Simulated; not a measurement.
A set of 12 reactions (group exchange), with CCSD(T)/CBS values in kJ/mol:

```csv
reaction,ΔE
`[CH3][GeH2][CH2]Cl` + `C[CH2][AlH][CH3]` → `[CH3][AlH][GeH2][CH3]` + `CCCCl`,-25.0
`[SeH][SiH]1CS1` + `[SiH3][TeH]` → `[SeH][SiH2][TeH]` + `C1[SiH2]S1`,3.9
`B[Si](C)(N)F` + `C=CN=C` → `C=NC(=C)C` + `B[SiH](N)F`,37.1
`[SeH][SiH]1CS1` + `[SiH3]B1CN1` → `[SiH3]B1NC1[SeH]` + `C1[SiH2]S1`,100.0
`B[SiH]([SiH3])O[SiH3]` + `[AlH3]` → `[AlH2][SiH]([SiH3])O[SiH3]` + BH₃,-14.6
`S[SiH2]BCCl` + `C[SiH3]` → `C[SiH2]BCCl` + `[SiH3]S`,11.6
`C[B](C)[GeH3]` + `S=CS` → `CB(C)S` + `S=[CH][GeH3]`,-92.1
`F[SiH2][BH][SnH3]` + `C=O` → `O=CB[SiH2]F` + `[SnH4]`,2.7
`F[SiH](Cl)I` + `C#CCCCC` → `C#CC[SiH](F)Cl` + `CCCI`,71.7
`[NH2][Y]([Cl])[Cl]` + CH₄ → `[CH3][Y]([Cl])[Cl]` + NH₃,132.8
`N[SiH](F)P` + `CCC(C(C)=O)C(C)=O` → `C[Si](N)(F)P` + `CC(=O)C(C)C(C)=O`,-50.7
`C[SiH2][CH2][AlH2]` + `CC(F)CCl` → `C[CH](F)[AlH2]` + `C[SiH2]CCCl`,66.7
```

Computed with an electronic-structure code on PBE0-D4/def2-TZVP structures; ΔE is electronic, products minus reactants. CBS: MP2 limit from def2 TZ/QZ plus the TZ coupled-cluster correction, frozen cores. This one scheme is used for every species. Functionals use def2-TZVPP. B3LYP here is the variant with VWN-RPA as its local correlation; programs differ in this. Elements past krypton have def2 core potentials. For Ge, I, Se, Sn, Te, Y outer-core shells are correlated without core-valence functions, which leaves a few kJ/mol of doubt a bond. Scalar relativity is left out up to krypton. One conformer a species, not always the lowest. Close contacts that the SMILES don't draw, and that count in the energies: Cl···B 2.14 Å in `S[SiH2]BCCl`; Cl···B 2.17 Å in `C[SiH2]BCCl`; B···O 1.95 Å in `O=CB[SiH2]F`.

(1) Give the mean, mean absolute and largest difference (level minus CCSD(T)/CBS, kJ/mol) for: PBE-D4, r2SCAN-D4, PBE0-D4, B3LYP-D4, ωB97X-V, B2PLYP, PBE, r2SCAN, PBE0, B3LYP, HF/def2-TZVPP, MP2/def2-TZVPP, CCSD(T)/def2-TZVPP, CCSD/CBS(def2). (Best estimate.)

The largest T1 diagnostic in the set is 0.019, for `O=CB[SiH2]F` (customary mark 0.02).

CCSD(T)/CBS is a level of theory with its own doubt, and the functionals carry their triple-zeta basis error, so these figures describe this set and don't rank the functionals.

Results:

(1) Computed: 
| level | mean | mean absolute | largest |
| --- | --- | --- | --- |
| PBE-D4 | -1.2 | 5.8 | -22.7 |
| r2SCAN-D4 | 0.4 | 5.3 | -21.7 |
| PBE0-D4 | -0.1 | 3.8 | 13.5 |
| B3LYP-D4 | -0.2 | 4.1 | 11.6 |
| ωB97X-V | -0.4 | 2.6 | -10.0 |
| B2PLYP | -0.4 | 3.1 | -11.6 |
| PBE | -1.5 | 6.0 | -23.6 |
| r2SCAN | 0.3 | 5.3 | -22.0 |
| PBE0 | -0.4 | 4.0 | 13.2 |
| B3LYP | -0.6 | 4.6 | -11.9 |
| HF/def2-TZVPP | 1.3 | 4.9 | 16.1 |
| MP2/def2-TZVPP | 0.1 | 3.0 | -7.2 |
| CCSD(T)/def2-TZVPP | -0.8 | 2.0 | -4.8 |
| CCSD/CBS(def2) | 0.4 | 1.3 | 6.7 |

Wall-clock times of runs on species here (4 to 21 atoms): PBE-D4/def2-TZVPP single point (46 runs), 0.3 to 15 s each on 2 to 5 threads, plus one NVIDIA H100 GPU for 3 of the runs; B3LYP-D4/def2-TZVPP single point (46 runs), 0.4 to 15 s each on 2 to 5 threads, plus one NVIDIA H100 GPU for 3 of the runs; PBE0-D4/def2-TZVP relaxation (46 runs), 0.85 s to 1.9 min each on 2 to 5 threads, plus one NVIDIA H100 GPU for 3 of the runs; PBE0-D4/def2-TZVP vibrational analysis (30 runs), 1.7 s to 3.6 min each on 2 to 4 threads, plus one NVIDIA H100 GPU for one of the runs. They ran on various AMD EPYC, Arm Neoverse and Intel Xeon processors (where recorded). Some hosts and some GPUs were shared with other jobs. The program was a development build.
